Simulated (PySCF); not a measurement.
C₄H₆BF, SMILES C=C=CB(C)F. Heavy atoms are numbered as in [CH2:1]=[C:2]=[CH:3][B:4]([CH3:5])[F:6]. Hydrogens are named by the atom that carries them.

Geometry: B3LYP-D3(BJ)/def2-SVP. The structure was generated by enumeration, and PubChem lists no compound with its InChIKey, so it may never have been made. The values are those of a single conformer.

Calculation: PySCF with PBE/def2-TZVP.

ESP charges are fitted to the potential on shells at 1.4 to 2.0 van der Waals radii. Atomic charges (e), one atom of each kind:

```json
[
 {"atom": "C1 (CH2)", "meta-Löwdin": "-0.33", "ESP fit": "-0.69", "Löwdin": "-0.21", "IAO": "-0.39", "Mulliken": "-0.30"},
 {"atom": "C2", "meta-Löwdin": "0.11", "ESP fit": "0.37", "Löwdin": "-0.02", "IAO": "0.12", "Mulliken": "0.11"},
 {"atom": "C3 (CH)", "meta-Löwdin": "-0.29", "ESP fit": "-0.65", "Löwdin": "-0.10", "IAO": "-0.36", "Mulliken": "-0.30"},
 {"atom": "B4", "meta-Löwdin": "0.40", "ESP fit": "0.79", "Löwdin": "-0.69", "IAO": "0.50", "Mulliken": "0.32"},
 {"atom": "C5 (CH3)", "meta-Löwdin": "-0.49", "ESP fit": "-0.82", "Löwdin": "-0.26", "IAO": "-0.61", "Mulliken": "-0.44"},
 {"atom": "F6", "meta-Löwdin": "-0.27", "ESP fit": "-0.31", "Löwdin": "0.35", "IAO": "-0.30", "Mulliken": "-0.21"},
 {"atom": "H on C1", "meta-Löwdin": "0.15", "ESP fit": "0.26", "Löwdin": "0.15", "IAO": "0.18", "Mulliken": "0.15"},
 {"atom": "H on C3", "meta-Löwdin": "0.15", "ESP fit": "0.22", "Löwdin": "0.17", "IAO": "0.18", "Mulliken": "0.12"},
 {"atom": "H on C5", "meta-Löwdin": "0.14", "ESP fit": "0.19", "Löwdin": "0.15", "IAO": "0.17", "Mulliken": "0.14"}
]
```

Computed Mayer and Wiberg (Löwdin basis) orders of the bonds:
```csv
bond,Mayer,Wiberg
C1–C2,1.96,2.18
C2–C3,1.84,1.94
C3–B4,1.03,1.21
B4–C5,1.05,1.33
B4–F6,1.25,2.05
```
